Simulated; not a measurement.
Values are calculated unless marked as measured or tabulated.
Be III, configuration 1s1 2s1 (not the ground configuration).

Code: a radial shooting solver on a logarithmic mesh with Libxc functionals. Model: non-relativistic Kohn-Sham, exchange-only PBE, spin-unpolarised, spherical densities, point nucleus.

Energy parts (eV):
| part | energy |
|---|---|
| total | -245.424 |
| kinetic | 245.424 |
| electron-nucleus | -515.793 |
| Hartree | 59.255 |
| exchange | -34.310 |

Orbitals (lengths in bohr, moments of r in powers of bohr; r(max) is where P^2 peaks; r(90%) holds 90 % of the orbital's charge):
orbital	occ.	eigenvalue (eV)	r(90%)	<r>	r(max)
1s	1	-166.8452	0.691	0.3868	0.2522
2s	1	-28.3196	2.75	1.787	1.503

The highest occupied level is 2s at -28.320 eV. The density falls to 0.001 e/bohr^3 at r = 3.02 bohr.

Cost: the calculation behind this took 0.03 s on one thread (processor not recorded).
